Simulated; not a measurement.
A barrier at the coupled-cluster level

Start structure (C$_{2}$H$_{7}$BO, closed shell), relaxed at PBE0-D4/def2-TZVP:

B1  (-0.139, -0.404, -0.348)
H2  (0.245, -0.259, -1.484)
O3  (0.167, 0.546, 0.558)
C4  (0.916, 1.693, 0.222)
H5  (1.191, 1.694, -0.837)
C6  (-0.973, -1.648, 0.091)
H7  (0.323, 2.583, 0.444)
H8  (1.823, 1.718, 0.831)
H9  (-0.420, -2.569, -0.123)
H10  (-1.891, -1.715, -0.503)
H11  (-1.241, -1.638, 1.149)
(Å)

The step: C₂H₇BO ([CH3][BH][O][CH3]) → C₂H₅BO ([CH3][B]1[CH2][O]1) + H₂; bonds formed: B1–C4, H2–H5; bonds broken: B1–H2, C4–H5. Basis: def2-TZVPP and def2-QZVPP; cores frozen in the correlated methods. Extrapolation: Hartree–Fock as exp(−7.88 √X), correlation as X^−2.97. Energies below are by CCSD(T) at an estimated basis limit (MP2 extrapolated from triple and quadruple zeta, plus CCSD(T) − MP2 in triple zeta).

Problem. What are the electronic barrier and the energy of the step, from the start structure to the end structure? (Judge from chemistry; the value comes from the calculation.)

Solution. By the calculation: Barrier 273.5 kJ/mol; step energy 172.0 kJ/mol (uphill); reverse barrier, their difference, 101.6 kJ/mol. Barrier and step energy count from the start structure, the reverse barrier from the end structure.

The saddle point: One imaginary mode of 812i cm⁻¹.
| pair | start (Å) | saddle (Å) | end (Å) |
| --- | --- | --- | --- |
| B1–C4 | 2.42 | 1.61 | 1.51 |
| H2–H5 | 2.26 | 0.98 | 0.75 |
| B1–H2 | 1.21 | 1.32 | 3.50 |
| C4–H5 | 1.09 | 1.74 | 3.70 |

Zero-point energy (harmonic, PBE0-D4): ZPE is 241.6 kJ/mol at the start and 230.7 kJ/mol at the saddle, so the barrier goes from 273.5 to 262.7 kJ/mol.

First-order rate constant out of the start structure at 298 K by transition-state theory, with harmonic vibrational free energies alone and no tunnelling: ΔA‡ = 266.2 kJ/mol, so k = (kB T/h) exp(−ΔA‡/kB T) ≈ 10^-34 s⁻¹ (an order of magnitude at best: rotation, the number of equivalent paths and anharmonicity are left out).

T1 diagnostic: at most 0.015.

Labels in which every atom is bracketed show which atoms are joined, not bond orders.

For scale, one of the runs: CCSD(T)/def2-TZVPP, 222 basis functions, launched by `dft run in.yaml --threads 4 --pin off --events-out ev --progress --plain --max-ram 9574MiB`. Hardware: 4 CPU threads of an Intel Xeon, shared host. Wall time 88 s; peak host memory 3.7 GiB.
